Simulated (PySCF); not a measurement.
The isolated species `[H]B([H])([H])<-O(C)C` (B(OMe2)H3) is ionised with synchrotron light (hν = 2500.0 eV). Calculated photoelectron kinetic energies of its computed core levels, recoil neglected:

| line | kinetic energy (eV) |
| --- | --- |
| 1 | 2305.60 |
| 2 | 2206.81 |
| 3 | 1959.36 |

Theory: delta-SCF UKS SCAN, pcX-2 on the ionised atom, pcseg-1 elsewhere, spin-free X2C in PySCF 2.14.0.

Convert to binding energies and name the level and atom behind each line. Bonds: B1–O2, O2–C3, O2–C4. Hydrogens: H11, H12, H13 on B1; H5, H6, H7 on C3; H8, H9, H10 on C4.

Against the vacuum level, binding energy = hν − kinetic energy.

```json
{"line": "1", "binding energy (eV)": "194.40", "level": "B 1s", "atoms": "B1", "environment": "boron bonded to O and 3 H"}
{"line": "2", "binding energy (eV)": "293.19", "level": "C 1s", "atoms": "C3/C4", "environment": "carbon bonded to O and 3 H"}
{"line": "3", "binding energy (eV)": "540.64", "level": "O 1s", "atoms": "O2", "environment": "oxygen bonded to B and 2 C"}
```

Where does line 3 move with hν = 1000.0 eV?

To 1000.0 − 540.64 = 459.36 eV; every photoline shifts by the change in photon energy, -1500.0 eV.

What is the longest wavelength that can ionise C 1s of C3/C4 vertically?

λ = hc/E = 12398.42 eV Å / 293.19 eV = 42.288 Å.

Other core shells, valence and Auger electrons aren't listed. The first atom of each set that the bonding makes equivalent was ionised and stands for the set. Isolated species at its PBE0-D3(BJ)/def2-SVP geometry, gas phase.

Time and hardware: the PySCF run behind this (13 atoms in its input) took 39 s of wall time on one thread of AMD EPYC, with a peak memory of 0.46 GiB. The host was shared with other jobs, which can slow a run.
